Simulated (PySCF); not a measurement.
BeCl$_{2}$ (SMILES [Cl][Be][Cl]), singlet, geometry from GFN2-xTB (such geometries of metal compounds can be far from the true shape). Base run: DF-R2SCAN/6-311++G** (PySCF).

PySCF was given this input:
```python
from pyscf import gto, scf, dft
import numpy

mol = gto.M(
    atom='''
Be    0.000000    0.000000    0.000000
Cl    0.000000    0.000000    1.762966
Cl   -0.000000   -0.000000   -1.762966
''',
    basis='6-311++g**',
    charge=0,
    spin=0,
    verbose=4,
)
print('smallest overlap eigenvalue', numpy.linalg.eigvalsh(mol.intor('int1e_ovlp'))[0])

mf = dft.RKS(mol)
mf.xc = 'r2scan'
mf = mf.density_fit(auxbasis='def2-universal-jkfit')
mf.kernel()
mf.analyze()
```

The base run was repeated with changes; each row names its change, and settings that it needs were set with it.

```tsv
change	ΔE vs base (mEh)	basis functions	orbitals kept	dipole (D)	SCF cycles	outcome
base	0.000	82	82	0.00	8	converged
remove_linear_dep_ threshold = 1e-8	0.000	82	82	0.00	8	converged
uncontracted = on (with basis='unc-6-311++g**')	-8.159	131	131	0.00	8	converged
remove_linear_dep_ threshold = 1e-5	0.000	82	82	0.00	8	converged
cart = on	-1.262	85	85	0.00	8	converged
remove_linear_dep_ threshold = 1e-3	-	82	-	-	50	not converged
remove_linear_dep_ threshold = 1e-6	0.000	82	82	0.00	8	converged
remove_linear_dep_ threshold = 1e-4	0.000	82	82	0.00	8	converged
remove_linear_dep_ threshold = 1e-2	-	82	-	-	50	not converged
```
